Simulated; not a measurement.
Two isomers of C2H5NSi: A = `[SiH3]C1=NC1`, B = `[SiH3]C1=CN1`.

Calculated with an electronic-structure code (gas phase, PBE0-D4/def2-TZVP geometries, no zero-point term in ΔE). CCSD(T)/CBS is the MP2 limit (def2-TZVPP, def2-QZVPP) plus CCSD(T) − MP2 in def2-TZVPP, frozen cores. Functionals use def2-TZVPP.

(1) Which is lower in electronic energy at CCSD(T)/CBS, and by how much? (An estimate is asked.)

(2) Give E(B) − E(A) in kcal/mol with LDA (SPW92), CCSD(T)/def2-SVP, CCSD/def2-TZVPP, ωB97M-V, PBE0-D4, r2SCAN-D4, HF/def2-TZVPP. (Estimate.)

(3) Does the order hold for the free energy at 298.15 K (harmonic terms from PBE0-D4)? (Estimate.)

Largest T1 diagnostic: 0.012.

Results:

(1) The calculation gave: A, by 29.5 kcal/mol.

(2) The program gave: LDA (SPW92) 28.1, CCSD(T)/def2-SVP 34.6, CCSD/def2-TZVPP 31.4, ωB97M-V 30.5, PBE0-D4 30.2, r2SCAN-D4 30.1, HF/def2-TZVPP 33.6. None reverses the order clearly.

(3) The calculation gave: Yes: G(B) − G(A) = +28.9 kcal/mol.

From PBE to PBE0 (25 % exact exchange), in def2-TZVPP and without D4, E(B) − E(A) moves by +1.1 kcal/mol. Leaving LDA and LC-ωPBE aside and taking each functional with its dispersion term where it has one, the values, not all of them listed here, spread over 2.5 kcal/mol, from BLYP-D4 to ωB97X-V. LDA lies −1.1 kcal/mol from PBE without D4.

Wall-clock times of runs on species here (9 atoms): BLYP-D4/def2-TZVPP single point (2 runs), 1.2 to 2.6 s each; PBE0-D4/def2-TZVP vibrational analysis (2 runs), 68 s to 2.1 min each. They ran on 2 threads of Arm Neoverse V1 or Intel Xeon 6975P-C. The hosts were shared, so the times are rough. The program was a development build.
